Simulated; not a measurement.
Program: an electronic-structure code.

The input (input.yaml):

```yaml
crystal:
  periodic: [false, false, false]
  atoms:
    - { symbol: O, position_ang: [-1.879194, 0.02274, 1.871671] }
    - { symbol: B, position_ang: [-1.024813, 0.067237, 0.792448] }
    - { symbol: Si, position_ang: [-0.570194, -1.701477, 0.036931] }
    - { symbol: S, position_ang: [-0.464691, 1.658188, 0.209319] }
    - { symbol: P, position_ang: [0.844584, 1.087539, -1.44029] }
    - { symbol: S, position_ang: [2.782173, 1.65919, -0.699067] }
    - { symbol: H, position_ang: [-2.065923, 0.974019, 2.194942] }
    - { symbol: H, position_ang: [-1.200972, -2.778071, 0.77355] }
    - { symbol: H, position_ang: [-0.990961, -1.827127, -1.343704] }
    - { symbol: H, position_ang: [0.858304, -1.95103, 0.060549] }
    - { symbol: H, position_ang: [0.670384, 2.349007, -2.073907] }
    - { symbol: H, position_ang: [3.118403, 0.384585, -0.348442] }
basis:
  gaussian: { orbitals: STO-3G }
hamiltonian:
  xc: r2scan
  dispersion: d4
neb:
  order_check: false
  images: 7
  f_tol: 0.03
  max_iterations: 8
  optimiser: fire
  climbing: immediate
  final_atoms:
    - { symbol: H, position_ang: [3.69169981, 1.24742741, 0.1047727] }
    - { symbol: H, position_ang: [0.8427073, 1.50200164, -2.04943004] }
    - { symbol: H, position_ang: [-0.81133946, -1.58283213, -1.57995643] }
    - { symbol: H, position_ang: [-2.0023495, -2.58711001, 0.14696058] }
    - { symbol: H, position_ang: [0.31567168, -2.41544758, 0.27142062] }
    - { symbol: H, position_ang: [-2.15831497, 1.0461201, 2.05150288] }
    - { symbol: S, position_ang: [2.97295054, 2.10756955, -0.6694113] }
    - { symbol: P, position_ang: [1.37271756, 0.7170427, -0.98278274] }
    - { symbol: S, position_ang: [-0.06693989, 1.47876565, 0.48344472] }
    - { symbol: Si, position_ang: [-0.88295238, -1.71538186, -0.14016908] }
    - { symbol: B, position_ang: [-1.07379878, 0.03707801, 0.75345585] }
    - { symbol: O, position_ang: [-2.12295193, 0.10956654, 1.64419223] }
  initial_path: idpp
```

Command:

```bash
$ dft run input.yaml --threads 1 --pin off --max-ram 2048MiB --backend cpu --events-out ev --progress --plain --runs-dir out
```

What does the program answer?

The program refused the input.

```
Error: 12 input errors — fix all and re-run
  1. invalid value for `neb.final_atoms`: atom 0 is H but atom 0 of crystal.atoms is O — the final endpoint must list the same atoms in the same order
  2. invalid value for `neb.final_atoms`: atom 1 is H but atom 1 of crystal.atoms is B — the final endpoint must list the same atoms in the same order
  3. invalid value for `neb.final_atoms`: atom 2 is H but atom 2 of crystal.atoms is Si — the final endpoint must list the same atoms in the same order
  4. invalid value for `neb.final_atoms`: atom 3 is H but atom 3 of crystal.atoms is S — the final endpoint must list the same atoms in the same order
  5. invalid value for `neb.final_atoms`: atom 4 is H but atom 4 of crystal.atoms is P — the final endpoint must list the same atoms in the same order
  6. invalid value for `neb.final_atoms`: atom 5 is H but atom 5 of crystal.atoms is S — the final endpoint must list the same atoms in the same order
  7. invalid value for `neb.final_atoms`: atom 6 is S but atom 6 of crystal.atoms is H — the final endpoint must list the same atoms in the same order
  8. invalid value for `neb.final_atoms`: atom 7 is P but atom 7 of crystal.atoms is H — the final endpoint must list the same atoms in the same order
  9. invalid value for `neb.final_atoms`: atom 8 is S but atom 8 of crystal.atoms is H — the final endpoint must list the same atoms in the same order
 10. invalid value for `neb.final_atoms`: atom 9 is Si but atom 9 of crystal.atoms is H — the final endpoint must list the same atoms in the same order
 11. invalid value for `neb.final_atoms`: atom 10 is B but atom 10 of crystal.atoms is H — the final endpoint must list the same atoms in the same order
 12. invalid value for `neb.final_atoms`: atom 11 is O but atom 11 of crystal.atoms is H — the final endpoint must list the same atoms in the same order
```

The r2SCAN-D4/STO-3G path search behind this (12 atoms in its input) lasted 0.02 s of wall time on one thread of Arm Neoverse V2. The host was shared with other jobs. The program was a development build.
